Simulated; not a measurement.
Reactions of Cl2H4O2Si2 (`O[SiH](O)[SiH](Cl)Cl`).

Isolated molecules relaxed with PBE0-D4/def2-TZVP; ΔE leaves out vibrations. CCSD(T)/CBS is the MP2 limit (def2-TZVPP, def2-QZVPP) plus CCSD(T) − MP2 in def2-TZVPP, frozen cores. This one scheme is used for every species. One conformer a species, not always the lowest.

```json
{"reaction": "`O[SiH](O)[SiH](Cl)Cl` → `Cl[Si]Cl` + `O[SiH2]O`", "CCSD/CBS(def2) (kJ/mol)": "135", "CCSD(T)/CBS(def2) (kJ/mol)": "137"}
{"reaction": "`O[SiH](O)[SiH](Cl)Cl` + H–F → `O[SiH](F)[SiH](Cl)Cl` + H₂O", "CCSD/CBS(def2) (kJ/mol)": "-40", "CCSD(T)/CBS(def2) (kJ/mol)": "-39"}
{"reaction": "`O[SiH](O)[SiH](Cl)Cl` + `[F][Al]([F])[F]` → `O[SiH](F)[SiH](Cl)Cl` + `[OH][Al]([F])[F]`", "CCSD/CBS(def2) (kJ/mol)": "3", "CCSD(T)/CBS(def2) (kJ/mol)": "3"}
{"reaction": "`O[SiH](O)[SiH](Cl)Cl` + `O[Si@H](Cl)C[Si@H](O)Cl` → `O[SiH](O)C[SiH](O)Cl` + `O[SiH](Cl)[SiH](Cl)Cl`", "CCSD/CBS(def2) (kJ/mol)": "-14", "CCSD(T)/CBS(def2) (kJ/mol)": "-15"}
{"reaction": "`O[SiH](O)[SiH](Cl)Cl` + HCl → `O[SiH](Cl)[SiH](Cl)Cl` + H₂O", "CCSD/CBS(def2) (kJ/mol)": "1", "CCSD(T)/CBS(def2) (kJ/mol)": "-1"}
{"reaction": "`O[SiH](O)[SiH](Cl)Cl` + `O[SiH2]S` → `O[SiH2]S[SiH](Cl)Cl` + `O[SiH2]O`", "CCSD/CBS(def2) (kJ/mol)": "-80", "CCSD(T)/CBS(def2) (kJ/mol)": "-82"}
```

Largest T1 diagnostic: 0.013, for `Cl[Si]Cl`.

Wall-clock times of runs on species here (2 to 14 atoms): CCSD(T)/def2-QZVPP single point (5 runs), 0.75 to 22 s each on 2 to 4 threads; PBE0-D4/def2-TZVP relaxation (14 runs), 0.65 to 84 s each on 2 to 4 threads, plus one NVIDIA H100 GPU for 5 of the runs. They ran on various AMD EPYC and Arm Neoverse processors (where recorded). Some hosts and some GPUs were shared, and the program was a development build.
